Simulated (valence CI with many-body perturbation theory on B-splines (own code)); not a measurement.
**Fr⁸²⁺: one-electron terms**

Calculated by valence CI with perturbative core correlation (CI+MBPT): three valence electrons over a frozen Dirac-Fock core [He], a basis of 11 s, 11 p, 9 d, 7 f, 5 g, 2 h, 1 i functions for each j, with the one-electron correlation potential Σ1, the two-electron term Σ2, the three-electron term Σ3, Breit, model QED; selected CI, second order for the rest (own B-spline code, finite nucleus).

The last digits are not significant, and no measured levels were compared; by estimate large intervals hold to a few tenths of a per cent, small ones and those within an open d or f shell to about a per cent.

These are the spectroscopic orbitals of the CI (the correlating ones are not listed), shaped by the core and the other valence electrons. h is the expectation value of the core's Dirac-Fock operator, without the valence repulsion; Σ1 is computed up to l = 3 at one energy for each symmetry, that of its lowest orbital but kept below the first core excitation, so for empty shells it is not the orbital's own correlation shift; Breit and QED include the response of the core.

```csv
Orbital,h (hartree),Σ1 (cm⁻¹),Breit (cm⁻¹),QED (cm⁻¹),⟨r⟩ (bohr)
2s1/2,-1056.4,-1795,225466,299034,0.05942
3s1/2,-453.59,-471,61789,86164,0.1406
4s1/2,-248.98,-187,24107,35054,0.2585
5s1/2,-156.69,-92.6,11947,17521,0.4122
2p1/2,-1046.8,-5647,458614,30419,0.04814
3p1/2,-450.97,-1345,119447,6495,0.1300
4p1/2,-247.93,-523,45982,2507,0.2483
5p1/2,-156.17,-257,22652,1229,0.4025
2p3/2,-928.2,-2613,127172,49092,0.05691
3p3/2,-415.62,-634,36600,13096,0.1426
4p3/2,-233.17,-250,19597,5324,0.2651
5p3/2,-148.69,-124,9901,2675,0.4234
3d3/2,-414.86,-287,4218,49.8,0.1195
4d3/2,-232.85,-127,2342,265,0.2422
5d3/2,-148.53,-66.2,1104,184,0.4010
3d5/2,-405.66,-222,1316,4013,0.1236
4d5/2,-228.94,-96.9,736,1911,0.2473
5d5/2,-146.53,-50.4,341,1023,0.4071
4f5/2,-228.9,-21.5,25.1,-458,0.2118
5f5/2,-146.5,-12.4,20.9,-217,0.3719
4f7/2,-227.03,-19.3,7.7,449,0.2145
5f7/2,-145.55,-11.0,6.4,249,0.3750
5g7/2,-145.54,,0.1,-154,0.3270
5g9/2,-144.98,,0.0,123,0.3291
```

Among the shells of the start configuration 2s2 2p1, Σ1 is largest in size for 2p1/2, where it is 0.0025 % of h.

Lowest root of each symmetry, sizes in configuration state functions:

```tsv
J	Parity	Roots	Reference	Variational	Second order	Change by selected CI (cm⁻¹)	Change by second order (cm⁻¹)
1/2	even	17	50	10660	4720	-21395	0
3/2	even	19	70	16244	11071	-11849	0
5/2	even	14	66	17117	22673	-14878	-1
7/2	even	5	41	13464	16319	-6879	-5
9/2	even	2	23	8813	8319	-12407	-3
1/2	odd	15	48	9838	6860	-18787	0
3/2	odd	21	72	16399	9804	-15097	0
5/2	odd	13	62	17087	18807	-18065	-1
7/2	odd	6	43	12717	17077	-12173	-2
9/2	odd	2	20	6442	11052	-7047	-4
```

Run time: the run behind this took 78 s of wall time on one thread of Intel Xeon 6975P-C (Granite Rapids). The host was shared with other jobs, which can slow a run.
